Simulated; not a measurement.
Reaction (formal exchange of groups at the Si–Al bond): `C#C[SiH2][AlH][SiH3]` + `C[SiH](Cl)Cl` → `C[Si]([SiH3])(Cl)Cl` + `C#C[SiH2][AlH2]`

Computed with an electronic-structure code on PBE0-D4/def2-TZVP structures; ΔE is electronic, products minus reactants. CCSD(T)/CBS is the MP2 limit (def2-TZVPP, def2-QZVPP) plus CCSD(T) − MP2 in def2-TZVPP, frozen cores. Functionals use def2-TZVPP. Each species was taken in one conformer, which may not be the lowest.

| level | ΔE (kJ/mol) |
| --- | --- |
| PBE-D4 | 40.3 |
| r2SCAN0 | 39.4 |

Task: What does CCSD(T)/CBS give? (An estimate is asked.)

Result: the program gave: +24.9 kJ/mol. The listed levels differ from it by 15.4, 14.5 kJ/mol.

Task: What do rigid-rotor, harmonic-oscillator terms from PBE0-D4/def2-TZVP frequencies (298.15 K, 1 bar) make of the CCSD(T)/CBS value? (Estimate.)

Result: the program gave: ΔZPE = -5.1 kJ/mol, ΔH = +22.2 kJ/mol, ΔS = 23 J/(mol·K), ΔG = +15.3 kJ/mol.

Largest T1 diagnostic among the species: 0.015.

From PBE to PBE0 (25 % exact exchange), in def2-TZVPP and without D4, ΔE moves by −3.2 kJ/mol. In def2-TZVPP, CCSD(T) changes the Hartree–Fock value by +37.4 kJ/mol (the triples alone add +7.6 kJ/mol) and MP2 changes it by +38.8 kJ/mol. Leaving LDA and LC-ωPBE aside and taking each functional with its dispersion term where it has one, the values, not all of them listed here, spread over 31.1 kJ/mol, from BHLYP-D4 to r2SCAN-D4. LDA lies +16.8 kJ/mol from PBE without D4.

CCSD(T)/CBS has its own doubt, a few kJ/mol and more with outer-core shells, so smaller differences from it don't rank the levels.

Wall-clock times of runs on species here (8 to 12 atoms): PBE-D4/def2-TZVPP single point (4 runs), 1.9 to 5.5 s each; BHLYP-D4/def2-TZVPP single point (4 runs), 2.7 to 6.5 s each; MP2/def2-QZVPP single point (4 runs), 19 to 40 s each; PBE0-D4/def2-TZVP vibrational analysis (4 runs), 1.9 to 4.1 min each. They ran on 2 to 4 threads of Arm Neoverse N1 (where recorded). Some hosts were shared with other jobs. The program was a development build.
